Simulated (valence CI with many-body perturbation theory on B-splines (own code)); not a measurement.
## Forbidden lines of Rg⁷⁰⁺

Method: relativistic CI+MBPT: five valence electrons over a frozen Dirac-Fock core [Kr], radial functions for each j: 7 s, 7 p, 8 d, 6 f, 4 g, 1 h, with the one-electron correlation potential Σ1, the two-electron term Σ2, the three-electron term Σ3, Breit, model QED; selected CI, second order for the rest (own B-spline code, finite nucleus).

No measured spectrum was set against this ion. As an estimate, large intervals hold to a few tenths of a per cent, small ones and those within an open d or f shell to about a per cent. The list stops below the first excitations out of the core. Only levels of the ground parity were solved; by the run's estimate the other parity begins above the list, which can be wrong where configurations are misplaced. The start configuration was taken from a lighter ion of the sequence.

Lines 1 to 14 of 14 in falling wavelength, among levels below 250.78 eV, chosen from the decays that carry over 1 % of a level's rate. Wavelengths and rates use the calculated energies. Electric multipoles are in the length gauge, E1 and E2 with the static RPA response of the core. S is in atomic units (e²a₀⁴ for E2 and M2, e²a₀⁶ for E3), for M1 in squared Bohr magnetons. Weak lines are less certain than strong ones. Lines between different terms over intervals too small for the method are left out, as are lines whose strength nearly cancels. The highest levels of a list are the least certain.

Levels are named by their leading jj configuration (3d3/2^4 stands for four electrons in 3d with j = 3/2), which in mixed levels can hold well under half, so a name can repeat and another be missing. Letters in brackets count levels of one name in rising energy.

| λ vac (nm) | Upper | Lower | Type | A (s⁻¹) | S (a.u.) |
| --- | --- | --- | --- | --- | --- |
| 892.9 | (4d3/2^3 4d5/2^2) J=11/2 | (4d3/2^3 4d5/2^2) J=7/2 [a] | E2 | 1.09e-07 | 6.63e-05 |
| 239.3 | (4d3/2^3 4d5/2^2) J=9/2 | (4d3/2^3 4d5/2^2) J=7/2 [a] | M1 | 5.32e+02 | 2.70e+00 |
| 119.3 | (4d3/2^3 4d5/2^2) J=1/2 | (4d3/2^3 4d5/2^2) J=3/2 [a] | M1 | 8.56e+03 | 1.08e+00 |
| 79.46 | (4d3/2^3 4d5/2^2) J=5/2 [b] | (4d3/2^3 4d5/2^2) J=5/2 [a] | M1 | 9.68e+03 | 1.08e+00 |
| 8.822 | (4d3/2^3 4d5/2^2) J=5/2 [a] | (4d3/2^4 4d5/2) J=5/2 | M1 | 4.04e+07 | 6.16e+00 |
| 8.373 | (4d3/2^3 4d5/2^2) J=7/2 [a] | (4d3/2^4 4d5/2) J=5/2 | M1 | 1.72e+07 | 2.99e+00 |
| 8.293 | (4d3/2^3 4d5/2^2) J=3/2 [a] | (4d3/2^4 4d5/2) J=5/2 | M1 | 3.43e+07 | 2.90e+00 |
| 8.089 | (4d3/2^3 4d5/2^2) J=9/2 | (4d3/2^4 4d5/2) J=5/2 | E2 | 3.77e+04 | 1.17e-03 |
| 7.941 | (4d3/2^3 4d5/2^2) J=5/2 [b] | (4d3/2^4 4d5/2) J=5/2 | M1 | 2.95e+05 | 3.28e-02 |
| 7.941 | (4d3/2^3 4d5/2^2) J=5/2 [b] | (4d3/2^4 4d5/2) J=5/2 | E2 | 1.31e+05 | 2.21e-03 |
| 7.811 | (4d3/2^3 4d5/2^2) J=7/2 [b] | (4d3/2^4 4d5/2) J=5/2 | M1 | 6.81e+05 | 9.63e-02 |
| 7.754 | (4d3/2^3 4d5/2^2) J=1/2 | (4d3/2^4 4d5/2) J=5/2 | E2 | 1.11e+05 | 5.55e-04 |
| 7.193 | (4d3/2^3 4d5/2^2) J=3/2 [b] | (4d3/2^4 4d5/2) J=5/2 | M1 | 1.65e+06 | 9.11e-02 |
| 7.193 | (4d3/2^3 4d5/2^2) J=3/2 [b] | (4d3/2^4 4d5/2) J=5/2 | E2 | 7.17e+04 | 4.93e-04 |

Cost: the run behind this took 1.8 min on one thread of Arm Neoverse V2. The host was shared with other jobs.
